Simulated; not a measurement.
Computed with an electronic-structure code on PBE0-D4/def2-TZVP structures; ΔE is electronic, products minus reactants. CCSD(T)/CBS adds triple-zeta CCSD(T) − MP2 to the extrapolated MP2 energy (def2 sets, frozen cores). Functionals use def2-TZVPP. B3LYP here is the variant with VWN-RPA as its local correlation; programs differ in this. def2 core potentials past Kr. For Sn outer-core shells are correlated without core-valence functions, which leaves a few kJ/mol of doubt a bond. Each species was taken in one conformer, which may not be the lowest.

Consider the redistribution: `SC[O][SnH3]` + `[SiH3]C1=CO1` → `[SnH3][C]1=CO1` + `[SiH3]OCS`.

Problem. Is it downhill or uphill in electronic energy at CCSD(T)/CBS, and by how much? (Estimate.)

Solution. Computed: Downhill: ΔE = -30.9 kJ/mol.

Problem. What do these levels give: B3LYP-D4, B2PLYP, HF/def2-TZVPP, MP2/def2-QZVPP, HF/CBS(def2), CCSD/CBS(def2)? (Best estimate.)

Solution. The calculation gave: B3LYP-D4 -29.2, B2PLYP -34.5, HF/def2-TZVPP -52.6, MP2/def2-QZVPP -24.8, HF/CBS(def2) -52.6, CCSD/CBS(def2) -31.6 kJ/mol.

Largest T1 diagnostic among the species: 0.026, so the coupled-cluster value is less sure than usual.

The D4 term adds +3.6 kJ/mol with B3LYP and +1.8 kJ/mol with PBE0; it sums over pairs of atoms, weighted by their polarisabilities, and B3LYP, whose exchange is more repulsive, gets the larger term. In def2-TZVPP, CCSD(T) changes the Hartree–Fock value by +14.1 kJ/mol (the triples alone add +0.7 kJ/mol) and MP2 changes it by +23.5 kJ/mol.

Wall times of runs on species here (8 to 10 atoms): PBE0-D4/def2-TZVPP single point (4 runs), 2.6 to 3.1 s each; MP2/def2-QZVPP single point (4 runs), 18 to 24 s each; PBE0-D4/def2-TZVP relaxation (4 runs), 16 to 61 s each; CCSD(T)/def2-TZVPP single point (4 runs), 56 s to 2.9 min each. They ran on 2 to 4 threads of various Arm Neoverse and Intel Xeon processors. The hosts were shared with other jobs. The program was a development build.
